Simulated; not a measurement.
Two structures of C₃H₁₂InNSi, closed shell, reached by relaxing down either side of one saddle point (PBE0-D4/def2-TZVP). Energies are electronic, without zero-point energy. Basis: def2-TZVPP and def2-QZVPP; cores frozen in the correlated methods. Filled d shells of the heavier atoms are correlated. Core potentials replace the inner electrons of the atoms past krypton. The def2 sets are not built for correlating such inner shells, so the correlated values are less sure here. Extrapolation: Hartree–Fock as exp(−7.88 √X), correlation as X^−2.97. First:

```
18
angstrom
In -0.9442 0.2978 0.0391
Si -0.9203 2.7595 0.7495
N 0.9156 -0.5033 -0.1070
C 1.1633 -1.8686 -0.4804
C 2.1288 0.2201 0.1541
H 2.7080 -0.2295 0.9769
C -2.4895 -1.1208 -0.4340
H -0.4291 2.9030 2.1493
H -0.0171 3.5613 -0.1233
H -2.2748 3.3746 0.6836
H 1.6996 -2.4202 0.3089
H 0.2280 -2.3995 -0.6749
H 1.7807 -1.9403 -1.3905
H 2.7926 0.2412 -0.7253
H 1.9180 1.2569 0.4299
H -3.4784 -0.6685 -0.3651
H -2.3434 -1.4990 -1.4478
H -2.4379 -1.9647 0.2568
```

Second:

```
18
angstrom
In -1.8389 -0.6084 0.7168
Si 0.0184 2.5597 1.3444
N 0.6648 -1.1221 -0.0668
C 1.6139 -1.5635 0.9223
C 1.0587 -0.8577 -1.2323
H -0.6016 1.9962 0.1139
C -2.3243 -0.5411 -1.4903
H 0.9814 1.5793 1.9052
H 0.7501 3.8019 0.9764
H -1.0312 2.8747 2.3421
H 1.5847 -0.8775 1.7717
H 1.3061 -2.5429 1.2965
H 2.6378 -1.6260 0.5348
H 2.1098 -0.9472 -1.5313
H 0.3343 -0.5306 -1.9749
H -3.4078 -0.4784 -1.6335
H -1.8816 0.3277 -1.9914
H -1.9746 -1.4442 -2.0038
```

**Question.** Which bonds change from the first to the second?

**Answer.** C₃H₁₂InNSi ([CH3][N]([CH3])[In]([CH3])[SiH3]) → CH₃In ([CH3][In]) + C₂H₅N (C=NC) + SiH₄; bonds formed: Si2–H6; bonds broken: In1–Si2, In1–N3, C5–H6.

**Question.** Give the saddle point's structure and its height above each. (Judge from chemistry; the value comes from the calculation.)

**Answer.** The calculation gives: 208.6 kJ/mol above the first and 109.1 kJ/mol above the second (CCSD(T) at an estimated basis limit (MP2 extrapolated from triple and quadruple zeta, plus CCSD(T) − MP2 in triple zeta)).
```
18
angstrom
In -1.3619 -0.0845 0.0426
Si 0.1115 2.2400 1.2425
N 0.7427 -0.7680 -0.4716
C 1.3306 -1.6053 0.5616
C 1.4677 0.2859 -0.7988
H 0.9210 1.4082 0.0695
C -2.7472 -1.1285 -1.3036
H 0.3234 1.5789 2.5589
H 1.1206 3.3534 1.1729
H -1.1751 2.9954 1.2552
H 1.5590 -1.0449 1.4781
H 0.6482 -2.4176 0.8224
H 2.2629 -2.0547 0.2027
H 2.5168 0.3548 -0.5026
H 1.2017 0.8248 -1.7079
H -3.7846 -0.8654 -1.0927
H -2.5156 -0.8642 -2.3390
H -2.6215 -2.2083 -1.1900
```

The search had been set up for a ring closure by C–H transfer (forming Si2–H6, In1–C5, breaking In1–Si2, C5–H6); from that guess it ended on this step instead.

T1 diagnostic: at most 0.018.

Labels in which every atom is bracketed show which atoms are joined, not bond orders.

For scale, one of the runs: CCSD(T)/def2-TZVPP, 384 basis functions (an equivalent command: `dft run in.yaml --threads 3 --backend cuda`). Time: 73 s of wall clock on 3 CPU threads and a share of one NVIDIA H100; the host was shared. Peak host memory: 1.7 GiB.
